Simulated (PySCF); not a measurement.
C7H12FNSi.
Atom-mapped SMILES: `[CH3:1][C@@:2]1([F:3])[CH2:4][CH2:5][SiH2:6][C@H:7]([C:8]#[N:9])[CH2:10]1` (hydrogens: H11, H12, H13 on C1; H14, H15 on C4; H16, H17 on C5; H18, H19 on Si6; H20 on C7; H21, H22 on C10)

Structure used (PBE0-D3(BJ)/def2-SVP), in Å, numbered top down from 1:
```xyz
22
C7H12FNSi angstrom
C      2.1144   -0.2921   -0.6037
C      1.2196    0.0752    0.5651
F      1.9803   -0.0913    1.7191
C      0.8024    1.5466    0.5522
C     -0.0822    1.9611   -0.6260
Si    -1.6316    0.8948   -0.7149
C     -0.9642   -0.8802   -0.4377
C     -2.0522   -1.8164   -0.2320
N     -2.9445   -2.5353   -0.0587
C      0.0379   -0.8842    0.7308
H      2.4486   -1.3357   -0.5100
H      3.0024    0.3564   -0.6096
H      1.6034   -0.1782   -1.5703
H      1.7246    2.1501    0.5791
H      0.2818    1.7396    1.5055
H     -0.3628    3.0226   -0.5339
H      0.4655    1.8759   -1.5800
H     -2.3357    0.9835   -2.0265
H     -2.5696    1.2163    0.4014
H     -0.4530   -1.1761   -1.3711
H     -0.4806   -0.6179    1.6662
H      0.4449   -1.8974    0.8775
```

The calculation used PySCF 2.14.0, density-fitted response routines, TDDFT CAM-B3LYP/def2-SVPD, vertical, gas phase, core orbitals frozen in the response.

Each state is given a Gaussian of 0.5 eV full width at half maximum, with ε(max) = 2.175×10⁸ f / Δν̃ (Δν̃ the width in cm⁻¹). The cross-section is σ = 3.8235×10⁻²¹ ε cm², given in Mb (10⁻¹⁸ cm²). The width is an assumption, not a result. The curve ends short of the highest state used, and states not computed would add to its high-energy end.

(λ (nm), σ (Mb)): (151.6, 5.28), (152.7, 4.83), (153.8, 4.85), (155.0, 5.25), (156.1, 5.79), (157.2, 6.32), (158.3, 6.71), (159.4, 6.87), (160.6, 6.72), (161.7, 6.30), (162.8, 5.65), (163.9, 4.87), (165.0, 4.04), (166.1, 3.25), (167.3, 2.50), (168.4, 1.94), (169.5, 1.51), (170.6, 1.18), (171.7, 0.94), (172.9, 0.74), (174.0, 0.59), (175.1, 0.47), (176.2, 0.37), (177.3, 0.29), (178.5, 0.21), (179.6, 0.15), (180.7, 0.11), (181.8, 0.07), (182.9, 0.05), (184.0, 0.03), (185.2, 0.02), (186.3, 0.01), (187.4, 0.01), (188.5, 0.00), (189.6, 0.00), (190.8, 0.00)

(1) Locate the maxima and give the states behind the curve.

(2) Coming from long wavelengths, where does ε first pass 100 L mol⁻¹ cm⁻¹?

## Answers

(1) 159 nm (7.77 eV), ε about 1800, made up of S2 (73%) and S4 (15%) (ε in L mol⁻¹ cm⁻¹; maxima over ε = 5, shares over 10%). At its high-energy end, 8.18 eV, the curve is still rising (ε about 1400, from S4, S5, S6 and S7). The states used: S1 7.25 eV (f 0.0027); S2 7.71 eV (f 0.026); S3 7.82 eV (f 0.0007); S4 7.93 eV (f 0.0066); S5 8.02 eV (f 0.0057); S6 8.46 eV (f 0.018); S7 8.54 eV (f 0.027); S8 8.62 eV (f 0.0012); S9 8.68 eV (f 0.013); S10 8.78 eV (f 0.040).

(2) At about 176 nm (7.04 eV), 0.21 eV below S1.

The vertical ionisation energy (ΔSCF) is 10.47 eV, 1.69 eV above S10.

One conformer stands for the species.

Time and hardware: the TDDFT CAM-B3LYP/def2-SVPD run behind this (22 atoms in its input) took 17 min on one thread (processor not recorded).
